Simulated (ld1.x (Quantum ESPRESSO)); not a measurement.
## Th, TM: configuration errors across variants

Th (Z = 90), norm-conserving Troullier–Martins (Kleinman–Bylander form), made with ld1.x (Quantum ESPRESSO) 7.5 (PBEsol, scalar-relativistic). Core [Xe] 4f14 5d10 6s2, reference 5f0 6p6 6d2 7s2 7p0. Waves: 7s (bound): rc 3.45 bohr; 6d (bound): rc 4.20 bohr; 5f (bound, empty): rc 1.65 bohr; 6p (bound): rc 2.60 bohr. Local part: the p channel. Core correction: Bessel-smoothed model core inside 1.20 bohr.

All-electron excitation energies from the reference (eV): (1) 5f0 6p6 6d2 7s0 7p0 19.133; (2) 5f0 6p6 6d1 7s0 7p0 37.944; (3) 5f1 6p6 6d2 7s0 7p0 7.986.

Tests that are not counted but printed errors over 1 eV. “base”: 5f0 6p5 6d2 7s2 7p0 (solver errors, printed error -50.3 eV); 5f0 6p6 6d2 7s0 7p2 (solver errors, printed error -40.1 eV); 2 more. “wave 6p (bound): rc 2.60 bohr becomes 6p (bound): rc 2.54 bohr”: 5f0 6p5 6d2 7s2 7p0 (solver errors, printed error -50.3 eV); 5f0 6p6 6d2 7s0 7p2 (solver errors, printed error -40.1 eV); 1 more. “type TM semilocal; local potential the f channel”: 5f0 6p6 6d2 7s0 7p2 (solver errors, printed error -42.0 eV). “core correction Bessel-smoothed model core inside 1.48 bohr”: 5f0 6p5 6d2 7s2 7p0 (solver errors, printed error -372 eV); 5f0 6p6 6d2 7s0 7p2 (solver errors, printed error -40.1 eV); 1 more. “all radii but the core radius scaled by about 1.22 (s 4.20, p 3.16, d 5.12, f 2.02 bohr)”: 5f0 6p6 6d2 7s0 7p2 (solver errors, printed error -42.7 eV); 5f0 6p5 6d2 7s2 7p0 (solver errors, printed error -49.9 eV).

A true bound ghost makes a file unfit for plane-wave use even where its test errors are small: the radial tests pick states by their node count and pass the ghost by. Where a test does run into it, the solver fails or the error is huge.

Errors AE − PS in meV (a dash: test not solved or not reliable):

| change | (1) | (2) | (3) | bound ghosts |
| --- | --- | --- | --- | --- |
| base | -23 | +19 | -348 | s |
| wave 6p (bound): rc 2.60 bohr becomes 6p (bound): rc 2.54 bohr | -23 | +19 | -356 | s |
| type TM semilocal; local potential the f channel | -25 | +17 | -346 | none |
| core correction Bessel-smoothed model core inside 1.48 bohr | -23 | +19 | -344 | s |
| all radii but the core radius scaled by about 1.22 (s 4.20, p 3.16, d 5.12, f 2.02 bohr) | -48 | +20 | -226 | s |
| wave 5f (bound): rc 1.65 bohr becomes 5f (bound): rc 1.06 bohr | -23 | +19 | -366 | s |
| wave 7s (bound): rc 3.45 bohr becomes 7s (bound): rc 3.60 bohr | -23 | +19 | -349 | s |

(1) Give the same row for: wave 6d (bound): rc 4.20 bohr becomes 6d (bound): rc 4.68 bohr.

Answers

(1) -31, +27, -354; bound ghosts: s. Not counted: 5f0 6p5 6d2 7s2 7p0 (solver errors, printed error -300 eV); 5f0 6p6 6d2 7s0 7p2 (solver errors, printed error -40.0 eV); 2 more.

Cost: 8 timed runs behind this needed 2.6 to 3.4 s of wall time each (median 3.1 s), on one thread (processor not recorded).
